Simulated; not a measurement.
The table gives one normalised radial function P(r) = r R(r) of Cf38+ in [Kr] 4d10 4f14 (r in bohr). Method: scalar-relativistic Kohn-Sham, LDA (Slater exchange, VWN5 correlation), spin-polarised, spherical densities, finite nucleus; Fermi nuclear charge, rms radius 5.84 fm (estimated from 0.836 A^(1/3) + 0.57 fm); computed with a radial shooting solver on a logarithmic mesh with Libxc functionals.

| r | P |
|---|---|
| 0.000973 | 0.0001 |
| 0.001106 | 0.0001 |
| 0.001257 | 0.0002 |
| 0.001429 | 0.0002 |
| 0.001624 | 0.0003 |
| 0.001845 | 0.0004 |
| 0.002097 | 0.0006 |
| 0.002384 | 0.0008 |
| 0.002709 | 0.0011 |
| 0.003079 | 0.0016 |
| 0.0035 | 0.0022 |
| 0.003977 | 0.0031 |
| 0.004521 | 0.0043 |
| 0.005138 | 0.0060 |
| 0.005839 | 0.0083 |
| 0.006637 | 0.0116 |
| 0.007543 | 0.0161 |
| 0.008573 | 0.0222 |
| 0.009744 | 0.0306 |
| 0.01107 | 0.0420 |
| 0.01259 | 0.0573 |
| 0.01431 | 0.0778 |
| 0.01626 | 0.1050 |
| 0.01848 | 0.1407 |
| 0.021 | 0.1868 |
| 0.02387 | 0.2454 |
| 0.02713 | 0.3188 |
| 0.03108 | 0.4145 |
| 0.03533 | 0.5221 |
| 0.04015 | 0.6456 |
| 0.04563 | 0.7814 |
| 0.05186 | 0.9220 |
| 0.05895 | 1.0557 |
| 0.067 | 1.1659 |
| 0.07614 | 1.2312 |
| 0.08654 | 1.2272 |
| 0.09836 | 1.1301 |
| 0.1118 | 0.9212 |
| 0.1271 | 0.5933 |
| 0.1444 | 0.1569 |
| 0.1641 | -0.3563 |
| 0.1865 | -0.8934 |
| 0.212 | -1.3869 |
| 0.241 | -1.7680 |
| 0.2739 | -1.9822 |
| 0.3113 | -2.0042 |
| 0.3538 | -1.8453 |
| 0.4021 | -1.5501 |
| 0.457 | -1.1843 |
| 0.5194 | -0.8171 |
| 0.5903 | -0.5040 |
| 0.6709 | -0.2744 |
| 0.7625 | -0.1298 |
| 0.8667 | -0.0524 |
| 0.985 | -0.0177 |
| 1.119 | -0.0049 |
| 1.272 | -0.0011 |
| 1.446 | -0.0002 |
| 1.644 | 0.0000 |

Which n and l does it have? It may be an empty orbital.

Answer. n = 4, l = 2: the number of nodes gives n - l - 1 = 1, the rise at small r (about r^(l+1), flatter next to the nucleus through relativity) gives l, and the extent must fit the shell. The curve is that of 4d. 4d: eigenvalue -2125.1 eV, 1 radial node at r = 0.150 bohr, <r> = 0.316 bohr, 90 % of the charge inside 0.464 bohr.

Time and hardware: the calculation behind this needed 0.22 s of wall time on one thread (processor not recorded).
